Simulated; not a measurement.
Ru(C6H6)Cl2(py) (C₁₁H₁₁Cl₂NRu) was relaxed with PBE-D4 (def2-SVP) in these states: charge +1 doublet, neutral singlet, neutral triplet. The geometries follow in no particular order.

In the def2 sets Ru takes a core potential; there is no spin–orbit coupling.

A:

```xyz
26

Ru    0.099    0.078   -1.204
C     1.501   -1.271   -0.271
C     0.568   -2.067   -1.018
C     0.325   -1.725   -2.384
C     1.053   -0.671   -3.029
C     1.992    0.088   -2.262
C     2.259   -0.225   -0.891
H     1.600   -1.435    0.814
H    -0.033   -2.842   -0.521
H    -0.502   -2.214   -2.920
H     0.797   -0.365   -4.052
H     2.441    0.989   -2.704
H     2.942    0.400   -0.299
Cl   -2.197    0.034   -1.846
Cl    0.079    2.441   -1.519
N    -0.655    0.520    0.711
C    -0.093    1.498    1.459
C    -0.509    1.754    2.770
C    -1.543    0.984    3.321
C    -2.134   -0.011    2.531
C    -1.668   -0.213    1.227
H     0.677    2.098    0.950
H    -0.026    2.559    3.340
H    -1.891    1.165    4.350
H    -2.960   -0.630    2.909
H    -2.122   -0.941    0.538
```

B:

```tsv
atom	x (Å)	y (Å)	z (Å)
Ru1	0.506	1.047	-0.370
C2	-1.743	0.994	-0.098
C3	-1.166	1.795	0.934
C4	-0.318	2.895	0.578
C5	-0.053	3.218	-0.785
C6	-0.589	2.367	-1.793
C7	-1.465	1.277	-1.462
H8	-2.356	0.119	0.167
H9	-1.333	1.543	1.990
H10	0.188	3.461	1.374
H11	0.615	4.050	-1.048
H12	-0.298	2.522	-2.843
H13	-1.852	0.621	-2.254
Cl14	2.275	1.346	1.079
Cl15	1.764	0.444	-2.211
N16	0.580	-0.980	0.178
C17	0.396	-1.949	-0.752
C18	0.340	-3.302	-0.404
C19	0.480	-3.671	0.940
C20	0.671	-2.663	1.895
C21	0.718	-1.329	1.481
H22	0.317	-1.620	-1.797
H23	0.194	-4.051	-1.195
H24	0.444	-4.729	1.240
H25	0.791	-2.895	2.962
H26	0.893	-0.511	2.193
```

C:

| atom | x (Å) | y (Å) | z (Å) |
| --- | --- | --- | --- |
| Ru1 | -0.462 | -1.038 | -0.141 |
| C2 | 1.645 | -1.109 | -0.503 |
| C3 | 1.585 | -0.857 | 0.919 |
| C4 | 1.227 | -1.901 | 1.831 |
| C5 | 0.658 | -3.084 | 1.343 |
| C6 | 0.459 | -3.241 | -0.064 |
| C7 | 1.058 | -2.325 | -0.990 |
| H8 | 2.139 | -0.397 | -1.181 |
| H9 | 1.971 | 0.097 | 1.308 |
| H10 | 1.284 | -1.718 | 2.913 |
| H11 | 0.266 | -3.840 | 2.038 |
| H12 | -0.068 | -4.123 | -0.455 |
| H13 | 1.026 | -2.538 | -2.068 |
| Cl14 | -2.005 | -1.038 | 1.702 |
| Cl15 | -1.909 | -1.312 | -1.959 |
| N16 | -0.723 | 0.988 | -0.307 |
| C17 | -0.703 | 1.593 | -1.523 |
| C18 | -0.754 | 2.984 | -1.661 |
| C19 | -0.841 | 3.786 | -0.515 |
| C20 | -0.885 | 3.154 | 0.737 |
| C21 | -0.827 | 1.760 | 0.807 |
| H22 | -0.669 | 0.918 | -2.390 |
| H23 | -0.730 | 3.421 | -2.669 |
| H24 | -0.878 | 4.883 | -0.595 |
| H25 | -0.969 | 3.731 | 1.669 |
| H26 | -0.897 | 1.206 | 1.755 |

Task: Judge from the bond lengths which geometry belongs to which state (an estimate).

Result: A is the neutral singlet (Ru1–C5 2.191 Å, Ru1–C4 2.167 Å, Ru1–C6 2.168 Å); B is the charge +1 doublet (Ru1–C5 2.280 Å, Ru1–C4 2.234 Å, Ru1–C6 2.229 Å); C is the neutral triplet (Ru1–C5 2.764 Å, Ru1–C4 2.736 Å, Ru1–C6 2.388 Å).

The restricted singlet is unstable towards broken spin symmetry in Hartree–Fock (as tested in another run); at PBE-D4/def2-SVP this wasn't settled. At PBE0-D4/def2-TZVP a singlet lies 1.46 eV below the neutral triplet.

Time and hardware: 3 timed runs behind this (PBE-D4/def2-SVP relaxation; inputs of 26 atoms) took 38 to 96 s of wall time each, on one NVIDIA H100 GPU, with 2 threads of AMD EPYC 7R13. Launch command: `dft run in.yaml --threads 2 --pin off --events-out ev --progress --plain --max-ram 32768MiB --backend cuda --devices 0, --max-vram 18GiB`. The hosts and some GPUs were shared, and the program was a development build.
